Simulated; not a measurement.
Results of a calculation; reference values are marked as such.
No LXXXVI, configuration [Ne] 3s2 3p5 (the NIST ground configuration).

Level of theory: scalar-relativistic Kohn-Sham, PBE, spin-unpolarised, spherical densities, finite nucleus; Fermi nuclear charge, rms radius 5.9 fm (estimated from 0.836 A^(1/3) + 0.57 fm) (a radial shooting solver on a logarithmic mesh with Libxc functionals).

Energy parts (hartree):
| part | energy |
|---|---|
| total | -26733.5610 |
| kinetic | 35015.7223 |
| electron-nucleus | -63584.1927 |
| Hartree | 2101.7866 |
| exchange-correlation | -266.8772 |

Orbitals (lengths in bohr, moments of r in powers of bohr; r(max) is where P^2 peaks):
orbital  occ.  eigenvalue (hartree)    r(max)
1s          2             -5812.277  0.006633
2s          2             -1367.049   0.04070
2p          6             -1148.517   0.03593
3s          2             -538.6384    0.1128
3p          5             -476.5708    0.1166
3d          0             -439.3575   0.09406
4s          0             -282.0358    0.2283

The highest occupied level is 3p at -12968.2 eV. For comparison, the ionisation energy in NIST's Atomic Spectra Database is 12600 eV (theoretical). In exact Kohn-Sham theory the highest level is minus the ionisation energy, but local and semilocal functionals leave it too shallow, through self-interaction and a potential that decays too fast; potentials with the right tail come closer. Summed over all electrons, <r^2> = 0.1432 bohr^2, which gives a Langevin (diamagnetic) susceptibility term of -0.113 x 10^-6 cm^3/mol. The density falls to 0.001 e/bohr^3 at r = 0.41 bohr. The electron density at the nucleus is 1.627e+07 e/bohr^3 (large components only).

Beside tabulated values, note that spin-unpolarised runs miss the spin-polarisation part of the exchange energy of open shells, and scalar-relativistic runs lack spin-orbit coupling.

Run time: the run behind this needed 0.07 s of wall time on one thread (processor not recorded).
